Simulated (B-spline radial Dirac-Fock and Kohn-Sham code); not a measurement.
# The Pu atom: differential elastic cross section for electrons at 2.1 keV

Calculated with a radial B-spline solver, using relativistic (Dirac) partial waves in the static field of the Dirac-Fock atom with Furness-McCarthy exchange, without polarisation or absorption potentials.

```
θ (°)  dσ/dΩ (a₀²/sr)  Sherman function
    5            78.2             0.000
   10            13.4            -0.001
   15            4.09             0.004
   20            1.90             0.013
   25            1.05             0.016
   30           0.646             0.003
   35           0.419            -0.027
   40           0.286            -0.063
   45           0.210            -0.079
   50           0.167            -0.054
   55           0.142             0.008
   60           0.124             0.086
   65           0.108             0.154
   70          0.0884             0.199
   75          0.0668             0.208
   80          0.0459             0.152
   85          0.0304            -0.038
   90          0.0249            -0.334
   95          0.0318            -0.402
  100          0.0497            -0.274
  105          0.0733            -0.149
  110          0.0944            -0.060
  115           0.105             0.007
  120          0.0981             0.065
  125          0.0749             0.129
  130          0.0420             0.227
  135          0.0121             0.477
  140         0.00155            -0.665
  145          0.0251            -0.381
  150          0.0918            -0.197
  155           0.201            -0.122
  160           0.341            -0.081
  165           0.490            -0.054
  170           0.624            -0.033
  175           0.716            -0.016
```

The total elastic cross section is 9.88 a₀², the first transport cross section 1.41 a₀² and the second, weighted with (3/2) sin²θ, 1.39 a₀². The mean deflection is ⟨1 − cos θ⟩ = 0.143, and 6.1 % of the collisions scatter beyond 90°.

On this grid of angles the cross section has minima near 90°, 140°.

Phase shifts modulo π (rad) for κ = −1 to −5: 1.244, -0.933, 0.301, -1.473, 0.224.
